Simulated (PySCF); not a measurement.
Isomers of C7H9FN2, one GFN2-xTB conformer each. Single-point energies are computed at PBE0/pcSseg-1 (PySCF, gas phase, no added dispersion term), electronic only.

```json
{"SMILES": "CC[C@@H](F)c1cncnc1", "GFN2-xTB relative energy (kJ/mol)": "0.0"}
{"SMILES": "CC(C)c1cnnc(F)c1", "GFN2-xTB relative energy (kJ/mol)": "51.6"}
{"SMILES": "CNNc1ccc(F)cc1", "GFN2-xTB relative energy (kJ/mol)": "85.2"}
{"SMILES": "CNNc1cccc(F)c1", "GFN2-xTB relative energy (kJ/mol)": "82.4"}
```

Conformers: `[CH3:1][CH2:2][C@@H:3]([F:4])[c:5]1[cH:6][n:7][cH:8][n:9][cH:10]1` with C1–C2–C3–F4 -64°, C2–C3–C5–C6 -102°; `[CH3:1][CH:2]([CH3:3])[c:4]1[cH:5][n:6][n:7][c:8]([F:9])[cH:10]1` with C1–C2–C4–C5 -63°; `[CH3:1][NH:2][NH:3][c:4]1[cH:5][cH:6][c:7]([F:8])[cH:9][cH:10]1` with C1–N2–N3–C4 91°, N2–N3–C4–C5 23°; `[CH3:1][NH:2][NH:3][c:4]1[cH:5][cH:6][cH:7][c:8]([F:9])[cH:10]1` with C1–N2–N3–C4 -92°, N2–N3–C4–C5 -23°.

What does PBE0/pcSseg-1 give for the same structures?

```tsv
SMILES	PBE0/pcSseg-1 E (Eh)	PBE0/pcSseg-1 (kJ/mol)	GFN2-xTB (kJ/mol)	point group
CC[C@@H](F)c1cncnc1	-480.90450	0.0	0.0	C1
CC(C)c1cnnc(F)c1	-480.87581	75.3	51.6	near Cs
CNNc1cccc(F)c1	-480.87355	81.3	82.4	C1
CNNc1ccc(F)cc1	-480.87089	88.2	85.2	C1
```

Both levels put the same isomer lowest; measured from each level's own lowest isomer, the values differ by up to 23.7 kJ/mol (CC(C)c1cnnc(F)c1: 51.6 against 75.3). As drawn, the highest has an N–N linkage and an N–H bond, which the lowest lacks. Neighbours about 10 kJ/mol apart or less (CC(C)c1cnnc(F)c1 and CNNc1cccc(F)c1; CNNc1cccc(F)c1 and CNNc1ccc(F)cc1) can change places with a better method, another conformer or zero-point energy.

Which frontier levels, dipoles and rotational constants go with these structures?

```json
{"SMILES": "CC[C@@H](F)c1cncnc1", "HOMO (eV, PBE0/pcSseg-1)": "-7.43", "LUMO (eV)": "-1.33", "dipole (D)": "2.65", "A, B, C (MHz)": "2534, 919.2, 869.1"}
{"SMILES": "CC(C)c1cnnc(F)c1", "HOMO (eV, PBE0/pcSseg-1)": "-6.96", "LUMO (eV)": "-1.55", "dipole (D)": "5.50", "A, B, C (MHz)": "2745, 833.0, 740.3"}
{"SMILES": "CNNc1cccc(F)c1", "HOMO (eV, PBE0/pcSseg-1)": "-5.98", "LUMO (eV)": "-0.01", "dipole (D)": "3.76", "A, B, C (MHz)": "3030, 756.3, 649.0"}
{"SMILES": "CNNc1ccc(F)cc1", "HOMO (eV, PBE0/pcSseg-1)": "-5.76", "LUMO (eV)": "-0.22", "dipole (D)": "4.28", "A, B, C (MHz)": "3750, 691.2, 625.1"}
```

Timing: 4 timed runs behind this (PBE0/pcSseg-1 NMR shielding; inputs of 19 atoms) needed 40 s to 1.7 min of wall time each, on one thread of Arm Neoverse N1 (where recorded). Some hosts were shared with other jobs.
